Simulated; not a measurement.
All-electron atom: Fr III in [Hg] 6p5.

Calculated with a radial shooting solver on a logarithmic mesh with Libxc functionals: scalar-relativistic Kohn-Sham, r2SCAN, spin-unpolarised, spherical densities, finite nucleus; meta-GGA in the generalised Kohn-Sham scheme; Fermi nuclear charge, rms radius 5.6951 fm.

Energy parts (hartree):
| part | energy |
|---|---|
| total | -24250.3454 |
| kinetic | 27897.2582 |
| electron-nucleus | -60843.3321 |
| Hartree | 9123.6136 |
| exchange-correlation | -427.8851 |

Orbitals (lengths in bohr, moments of r in powers of bohr):
orbital  occ.  eigenvalue (hartree)      <r^2>   <1/r>
1s          2             -3728.020  0.0003057   111.3
2s          2             -683.7456   0.004599   26.23
2p          6             -578.1837   0.004006   22.50
3s          2             -169.6079    0.02944   9.713
3p          6             -139.7388    0.03100   8.648
3d         10             -111.4676    0.02577   8.063
4s          2             -41.78173     0.1382   4.206
4p          6             -31.96657     0.1594   3.751
4d         10             -21.26248     0.1763   3.381
4f         14              -9.66403     0.1864   3.017
5s          2              -8.87928     0.6321   1.832
5p          6              -5.98467     0.8081   1.585
5d         10              -2.75541      1.217   1.274
6s          2              -1.63850      3.415  0.7445
6p          5              -0.99893      5.149  0.5951

The highest occupied level is 6p at -27.182 eV. The electron density at the nucleus is 4.457e+06 e/bohr^3 (large components only). The density falls to 0.001 e/bohr^3 at r = 3.96 bohr.

Run time: the run behind this took 0.3 s of wall time on one thread (processor not recorded).
